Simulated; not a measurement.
Reactions of CH5AlOSe (`[OH][AlH][CH2][SeH]`).

Isolated molecules relaxed with PBE0-D4/def2-TZVP; ΔE leaves out vibrations. CCSD(T)/CBS is the MP2 limit (def2-TZVPP, def2-QZVPP) plus CCSD(T) − MP2 in def2-TZVPP, frozen cores. This one scheme is used for every species. Functionals use def2-TZVPP. Elements past krypton have def2 core potentials. For Ge, I, Se outer-core shells are correlated without core-valence functions, which leaves a few kJ/mol of doubt a bond. Scalar relativity is left out up to krypton. Each species was taken in one conformer, which may not be the lowest. Close contacts that the SMILES don't draw, and that count in the energies: Se···Al 2.72 Å in `[OH][AlH][CH2][SeH]`.

```json
{"reaction": "`[OH][AlH][CH2][SeH]` + `OCF` → `[OH][AlH][O]CF` + `C[SeH]`", "ωB97X-V (kJ/mol)": "-133", "B2PLYP (kJ/mol)": "-138"}
{"reaction": "`[OH][AlH][CH2][SeH]` + `[SiH3][SeH]` → `[OH][AlH][SiH2][SeH]` + `C[SeH]`", "ωB97X-V (kJ/mol)": "2", "B2PLYP (kJ/mol)": "5"}
{"reaction": "`[OH][AlH][CH2][SeH]` + `C=N` → `C=NC[SeH]` + `[OH][AlH2]`", "ωB97X-V (kJ/mol)": "64", "B2PLYP (kJ/mol)": "64"}
{"reaction": "`[OH][AlH][CH2][SeH]` + `COCO` → `COC(O)[SeH]` + `[CH3][AlH][OH]`", "ωB97X-V (kJ/mol)": "12", "B2PLYP (kJ/mol)": "12"}
{"reaction": "`[OH][AlH][CH2][SeH]` + NH₃ → `NC[SeH]` + `[OH][AlH2]`", "ωB97X-V (kJ/mol)": "89", "B2PLYP (kJ/mol)": "92"}
{"reaction": "`[OH][AlH][CH2][SeH]` + `CC(F)F` → `CC(F)(F)[SeH]` + `[CH3][AlH][OH]`", "ωB97X-V (kJ/mol)": "14", "B2PLYP (kJ/mol)": "16"}
{"reaction": "`[OH][AlH][CH2][SeH]` + HI → `[OH][AlH][I]` + `C[SeH]`", "ωB97X-V (kJ/mol)": "-146", "B2PLYP (kJ/mol)": "-148"}
{"reaction": "`[OH][AlH][CH2][SeH]` + ethylene → `C=[CH][AlH][OH]` + `C[SeH]`", "ωB97X-V (kJ/mol)": "3", "B2PLYP (kJ/mol)": "2"}
{"reaction": "`[OH][AlH][CH2][SeH]` + `[OH][GeH3]` → `[OH][GeH2][SeH]` + `[CH3][AlH][OH]`", "ωB97X-V (kJ/mol)": "-107", "B2PLYP (kJ/mol)": "-110"}
{"reaction": "`[OH][AlH][CH2][SeH]` + HCl → `[OH][AlH][Cl]` + `C[SeH]`", "ωB97X-V (kJ/mol)": "-159", "B2PLYP (kJ/mol)": "-163"}
```

Question: Give the CCSD(T)/CBS values in the same order. (An estimate is asked.)

Answer: Computed: -128, 7, 71, 16, 100, 19, -145, 9, -105, -154 kJ/mol.

Largest T1 diagnostic: 0.013, for `[OH][AlH][O]CF`.

Wall-clock times of runs on species here (2 to 11 atoms): PBE0-D4/def2-TZVPP single point (24 runs), 0.2 to 12 s each; PBE0-D4/def2-TZVP relaxation (24 runs), 0.65 s to 1.9 min each; MP2/def2-QZVPP single point (15 runs), 4.3 to 55 s each; PBE0-D4/def2-TZVP vibrational analysis (23 runs), 1.5 s to 6.6 min each. They ran on 2 to 4 threads of various AMD EPYC, Arm Neoverse and Intel Xeon processors (where recorded). Some hosts were shared with other jobs. The program was a development build.
